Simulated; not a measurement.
Q: All-electron atom: neutral hassium in [Rn] 5f14 6d6 7s2. All-electron calculation, scalar-relativistic Kohn-Sham, LDA (Slater exchange, Perdew-Wang correlation), spin-polarised, spherical densities, finite nucleus; open shells are filled with parallel spins first (spin-orbit coupling, left out, can overturn this in heavy ions); Fermi nuclear charge, rms radius 5.97 fm (estimated from 0.836 A^(1/3) + 0.57 fm). Program: a radial shooting solver on a logarithmic mesh with Libxc functionals. Some entries of the table are withheld. Estimate them.

orbital,occ.,eigenvalue (hartree),r(max) (bohr),<r> (bohr)
1s up,1,-6394.379,0.005810,0.01052
1s down,1,-6394.379,0.005810,0.01052
2s up,1,-1278.596,0.03685,0.04411
2s down,1,-1278.593,0.03685,0.04411
2p up,3,-985.7174,0.03348,0.04360
2p down,3,-985.7141,0.03348,0.04359
3s up,1,-338.9334,0.1060,0.1147
3s down,1,-338.9317,0.1060,0.1147
3p up,3,-260.3365,0.1133,0.1232
3p down,3,-260.3348,0.1133,0.1232
3d up,5,-208.7052,0.09359,0.1133
3d down,5,-208.7026,0.09359,0.1133
4s up,1,-94.53854,0.2349,0.2451
4s down,1,-94.53548,0.2349,0.2451
4p up,3,-69.05772,0.2599,0.2722
4p down,3,-69.05475,0.2599,0.2722
4d up,5,-49.40369,0.2625,0.2809
4d down,5,-49.40029,0.2625,0.2809
4f up,7,-30.57987,0.2218,0.2680
4f down,7,-30.57667,0.2218,0.2680
5s up,1,-23.44482,0.4704,0.4871
5s down,1,-23.43822,0.4704,0.4871
5p up,3,-15.03488,0.5345,0.5600
5p down,3,-15.02860,0.5345,0.5599
5d up,5,-8.01237,0.5903,0.6370
5d down,5,-8.00526,0.5904,0.6367
6s up,1,-3.86754,0.9532,1.027
6s down,1,-3.83578,0.9514,1.023
6p up,3,-1.76374,1.162,1.297
6p down,3,-1.70802,1.157,1.289
5f up,7,-1.58376,0.6702,0.8037
5f down,7,-1.56774,0.6698,0.7998
7s up,1,-0.31200,2.331,(1)
7s down,1,-0.25933,2.377,(2)
6d up,5,-0.22440,(3),2.061
6d down,1,-0.15719,(4),2.140

A: 
(1) 7s up <r> (bohr): 2.736
(2) 7s down <r> (bohr): 2.850
(3) 6d up r(max) (bohr): 1.598
(4) 6d down r(max) (bohr): 1.593

Cost: the run behind this took 0.34 s on one thread of Arm Neoverse V2. The host was shared with other jobs, which can slow a run.
